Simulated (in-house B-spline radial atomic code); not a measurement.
# The protactinium ion Pa²⁺: [Rn] 5f2 6d1

Level of theory: Dirac-Kohn-Sham PBE0, spherical fractional occupations, Fermi nucleus of rms radius 5.69952 fm; calculated with a B-spline radial code for spherical atoms.

Screening seen three ways: the hydrogenic charge with the same mean radius, Z_r = [3n² - l(l+1)]/(2<r>), the one with the same energy, Z_e = n√(-2ε), and Slater's rules. Values are occupation-weighted means over j. An effective charge above Z reflects the relativistic contraction of the inner shells.

```csv
shell,electrons,ε (eV),<r> (bohr),Z_r,Z_e,Slater
1s,2,-112840,0.01388,108.06,91.07,90.70
2s,2,-21045,0.0575,104.35,78.66,86.85
2p,6,-17877,0.05334,93.73,72.50,86.85
3s,2,-5323,0.1496,90.24,59.34,79.75
3p,6,-4421.8,0.1527,81.85,54.08,79.75
3d,10,-3489,0.1403,74.85,48.04,69.85
4s,2,-1367.4,0.3257,73.68,40.10,63.25
4p,6,-1067,0.3482,66.06,35.42,63.25
4d,10,-720.42,0.3641,57.68,29.11,51.85
4f,14,-369.81,0.3626,49.65,20.85,40.45
5s,2,-314.98,0.684,54.82,24.06,33.35
5p,6,-220.83,0.7648,47.73,20.14,33.35
5d,10,-109.82,0.9082,37.99,14.21,19.85
6s,2,-61.401,1.517,35.59,12.75,11.55
6p,6,-37.846,1.836,28.87,10.01,11.55
5f,2,-13.526,1.59,19.81,4.99,12.65
6d,1,-13.247,2.856,17.86,5.92,3.00
```

The least bound orbital is 6d5/2 at -13.02 eV, and it is also the most diffuse (<r> = 2.899 bohr).

Spin-orbit splittings of the orbital energies (j = l + 1/2 above j = l - 1/2 when positive): 2p 3626 eV, 3p 835.2 eV, 3d 170.1 eV, 4p 217.2 eV, 4d 40.15 eV, 4f 10.32 eV, 5p 50.49 eV, 5d 7.503 eV, 6p 8.494 eV, 5f 0.6638 eV, 6d 0.563 eV.

For the 1s electron the small component carries 12.4 % of the norm, the zero-frequency Breit interaction raises the level by 491.9 eV, self-energy by 335.1 eV, and vacuum polarisation lowers it by 82.28 eV.

Caution: exact exchange at fractional occupations of open shells leaves self-interaction of up to several eV.

The calculation behind this took 5.8 s (wall time) on one thread (processor not recorded).
